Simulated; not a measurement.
Results of a calculation; reference values are marked as such.
Ionisation of the astatine ion At3+, [Hg] 6p2, to At4+, [Hg] 6p1, under several functionals. Dirac Kohn-Sham, spin-unpolarised, spherical densities, point nucleus; open shells fill j = l - 1/2 first; a radial shooting solver on a logarithmic mesh with Libxc functionals. Known Delta-SCF values: revPBE 39.785 eV; LDA (Slater exchange, VWN5 correlation) 40.339 eV; LDA (Slater exchange, Perdew-Zunger correlation) 40.337 eV. What does HCTH/407 give, and what is its highest occupied eigenvalue?

Answer. 40.112 eV by Delta-SCF; the 6p1/2 eigenvalue is -34.962 eV. NIST: 39.650 eV (semi-empirical).

Beside tabulated values, note that spin-unpolarised runs miss the spin-polarisation part of the exchange energy of open shells.

Time and hardware: 12 timed runs behind this took 0.17 to 0.18 s of wall time each (median 0.17 s), on one thread (processor not recorded).
